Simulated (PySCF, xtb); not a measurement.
1-butanol (C4H10O), SMILES CCCCO.

GFN2-xTB run with xtb at its own geometry gives an orbital gap of 12.11 eV and a dipole moment of 1.69 D.

Coordinates come from a PBE0-D3(BJ)/def2-SVP optimisation. The values are those of a single conformer.

Q: What does ωB97X/def2-TZVP in PySCF give? (The exact figures need the calculation; the answer reports its results.)

A: gap 13.49 eV (levels -10.29 and 3.20 eV), dipole 1.56 D.
